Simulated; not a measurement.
LaMe3 (C₃H₉La): single points at one geometry.

```yaml
crystal:
  periodic: [false, false, false]
  atoms:
    - {symbol: La, position_ang: [0.009199, 0.004311, 1.028101]}
    - {symbol: C, position_ang: [2.289911, 0.028209, 0.025277]}
    - {symbol: H, position_ang: [2.491704, -0.900755, -0.542978]}
    - {symbol: H, position_ang: [3.102589, 0.128076, 0.772921]}
    - {symbol: H, position_ang: [2.406018, 0.870791, -0.684153]}
    - {symbol: C, position_ang: [-1.168178, 1.967943, 0.046658]}
    - {symbol: H, position_ang: [-1.666530, 2.612034, 0.799286]}
    - {symbol: H, position_ang: [-1.953829, 1.643691, -0.663809]}
    - {symbol: H, position_ang: [-0.471993, 2.617870, -0.519136]}
    - {symbol: C, position_ang: [-1.119615, -1.994987, 0.062154]}
    - {symbol: H, position_ang: [-2.039937, -1.713339, -0.486039]}
    - {symbol: H, position_ang: [-1.417784, -2.746692, 0.821381]}
    - {symbol: H, position_ang: [-0.461566, -2.517162, -0.659664]}
basis:
  gaussian: {orbitals: def2-TZVP, initial_orbitals: start.molden}
hamiltonian: {xc: r2scan, dispersion: d4}
scf: {omitted_lower_state_checks: [starts]}
output: {orbitals: {seedname: orbitals}}
```

The file start.molden holds the orbitals of an earlier run on this structure, at another level or in another basis.

```sh
$ dft run in.yaml --threads 4 --pin off --events-out ev --progress --plain --max-ram 3916MiB
```

It prints (some lines left out):

```
Functional definition: r2SCAN
1254 factors; their error is unknown
mean field evaluation 1: about -4115.7114 eV, gradient 4.0e0 eV
mean field evaluation 2: about -4115.7518 eV, gradient 4.0e-2 eV
mean field evaluation 4: about -4115.7277 eV, gradient 2.5e-4 eV
mean field -4115.72773858 eV, -151.2502046522 hartree, gradient 1.3e-5 eV, S^2 0.000000; 0 other end points of the search recorded, 0 dependent functions left out
reference -4115.72775525 eV, -151.2502052650 hartree; 19, 19 occupied and 168, 168 virtual orbitals, 1254 factors
Total energy: -4115.78276385 eV, -151.2522267939 hartree
Checks for a lower state left out: starts
```

Hardware: 4 threads of Arm Neoverse V2 on a shared host. Wall time 3.7 s.

First input, but with `correlation: {method: ccsd_t}` and without the key `hamiltonian` (abridged; 58 s):

```
Functional definition: HF
mean field -4081.15322261 eV, -149.9796146258 hartree, gradient 2.2e-6 eV, S^2 0.000000
3 core orbitals not correlated: weight in the atoms' cores, before any rotation towards them, 1.000 or more for the frozen orbitals, at most 0.000 for the correlated occupied ones
second order -20.69320446 eV of doubles, -0.00000000 eV of singles
cycle   1  -21.46296948 eV  change   -7.7e-1 eV  update   1.1e-1
cycle   2  -21.94558258 eV  change   -4.8e-1 eV  update   3.3e-2
cycle   3  -22.07714713 eV  change   -1.3e-1 eV  update   2.1e-2
cycle   4  -22.07994484 eV  change   -2.8e-3 eV  update   7.0e-3
cycle   5  -22.07594171 eV  change    4.0e-3 eV  update   3.9e-3
cycle   6  -22.07555713 eV  change    3.8e-4 eV  update   1.5e-3
cycle   7  -22.07533562 eV  change    2.2e-4 eV  update   6.6e-4
cycle   8  -22.07542722 eV  change   -9.2e-5 eV  update   2.5e-4
cycle   9  -22.07550585 eV  change   -7.9e-5 eV  update   1.2e-4
cycle  10  -22.07546186 eV  change    4.4e-5 eV  update   4.8e-5
cycle  11  -22.07546647 eV  change   -4.6e-6 eV  update   1.7e-5
perturbative correction -0.83089935 eV, -0.0305349881 hartree
Total energy: -4104.05958843 eV, -150.8214080434 hartree
Checks for a lower state left out: starts
```

As the first input, with `hamiltonian: {xc: {name: wB97M-V}}` (abridged; 9 s):

```
Functional definition: wB97M-V
mean field -4112.66996580 eV, -151.1378335752 hartree, gradient 1.4e-5 eV, S^2 0.000000
Total energy: -4112.67002991 eV, -151.1378359313 hartree
Checks for a lower state left out: starts
```

First input, but with `hamiltonian: {xc: hf}` (abridged; 0.8 s):

```
Functional definition: HF
mean field -4081.15318570 eV, -149.9796132695 hartree, gradient 2.5e-5 eV, S^2 0.000000
Total energy: -4081.15318570 eV, -149.9796132695 hartree
Checks for a lower state left out: starts
```

As the first input, with `hamiltonian: {xc: {name: r2SCAN0}, dispersion: d4}` (abridged; 3.8 s):

```
Functional definition: r2SCAN0
mean field -4114.59013406 eV, -151.2083984572 hartree, gradient 1.7e-5 eV, S^2 0.000000
Total energy: -4114.65585124 eV, -151.2108135192 hartree
Checks for a lower state left out: starts
```

First input, but with `gaussian: {orbitals: def2-SVP, initial_orbitals: start.molden}`, `hamiltonian: {xc: pbe0, dispersion: d4}` (abridged; 1.4 s):

```
Functional definition: PBE0
mean field -4109.48789173 eV, -151.0208945102 hartree, gradient 2.1e-5 eV, S^2 0.000000
Total energy: -4109.67122564 eV, -151.0276319071 hartree
Checks for a lower state left out: starts
```

As the first input, with `gaussian: {orbitals: def2-TZVPD, initial_orbitals: start.molden}`, `hamiltonian: {xc: pbe, dispersion: d4}` (abridged; 2.7 s):

```
Functional definition: PBE
mean field -4113.16595880 eV, -151.1560609820 hartree, gradient 8.0e-6 eV, S^2 0.000000
Total energy: -4113.37905017 eV, -151.1638919453 hartree
Checks for a lower state left out: starts
```

Geometry: PBE0-D4/def2-SVP.

In the def2 sets La takes a core potential; there is no spin–orbit coupling. Correlated methods freeze 3 core orbitals; core or outer-core shells of La are correlated, in sets that lack core-valence functions.
